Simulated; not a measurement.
The numbers below are computed, except where a source is named.
Species: the potassium ion K15+. Configuration: [He] 2s2. Level of theory: non-relativistic Kohn-Sham, LDA (Slater exchange, Perdew-Wang correlation), spin-unpolarised, spherical densities, point nucleus (a radial shooting solver on a logarithmic mesh with Libxc functionals).

Radial electron density D(r) = 4 pi r^2 rho(r):

r (bohr),D(r) (e/bohr)
0.002911,0.4411
0.003528,0.6327
0.004274,0.9028
0.005179,1.281
0.006326,1.829
0.007665,2.552
0.009287,3.522
0.01125,4.798
0.01363,6.433
0.01652,8.460
0.02002,10.87
0.02426,13.57
0.02963,16.49
0.0359,19.04
0.04349,20.89
0.0527,21.51
0.06386,20.52
0.07737,17.84
0.09375,13.91
0.1136,9.708
0.1387,6.321
0.1681,4.896
0.2037,5.213
0.2468,6.257
0.2991,6.678
0.3624,5.731
0.4391,3.780
0.532,1.840
0.6498,0.5970
0.7873,0.1322
0.954,0.01780
1.156,0.001320

D(r) has 2 maxima, at r = 0.0519, 0.290 bohr, and minima at 0.176 bohr, inside which lie 2.07 electrons.

Run time: the calculation behind this needed 0.02 s on one thread (processor not recorded).
